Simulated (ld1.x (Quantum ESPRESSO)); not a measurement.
# Plane-wave convergence, TM potential for Li (Z = 3)

- Element: Li (Z = 3)
- Generator: ld1.x (Quantum ESPRESSO) 7.5
- Type: norm-conserving Troullier–Martins (Kleinman–Bylander form)
- Functional: PBE
- Relativity: scalar-relativistic
- Frozen core: [He]
- Valence charge: 1
- Reference configuration: 2s1 2p0
- Partial waves: 2p (bound, empty): rc 4.20 bohr; 2s (bound): rc 2.30 bohr
- Local potential: the s channel
- Core correction: a·sin(br)/r model core inside 2.15 bohr

The pseudo-atom Hamiltonian at the reference potential is diagonalised in spherical Bessel functions j_l(qr) that vanish at 20 bohr, with q² up to the cutoff. All-electron valence levels (Ry): 2p -0.0801, 2s -0.2112.

**Question.** How do the lowest levels (Ry) of each channel move with the cutoff, and are there ghosts?

**Answer.**

```json
{"cutoff (Ry)": "8", "p #1": "-0.0800", "s #1": "-0.2111", "s #2": "0.0051", "d #1": "0.0440", "f #1": "0.0982", "Σ f·Δε (mRy)": "0.2"}
{"cutoff (Ry)": "10", "p #1": "-0.0800", "s #1": "-0.2111", "s #2": "0.0051", "d #1": "0.0440", "f #1": "0.0982", "Σ f·Δε (mRy)": "0.2"}
{"cutoff (Ry)": "400", "p #1": "-0.0801", "s #1": "-0.2112", "s #2": "0.0051", "d #1": "0.0440", "f #1": "0.0982", "Σ f·Δε (mRy)": "0.0"}
```

Result: no extra level below or beside the all-electron valence levels (p, s, d, f tested); 10 mRy is reached at 6 Ry and 1 mRy at 6 Ry.

The calculation behind this took 0.56 s (wall time) on one thread (processor not recorded).
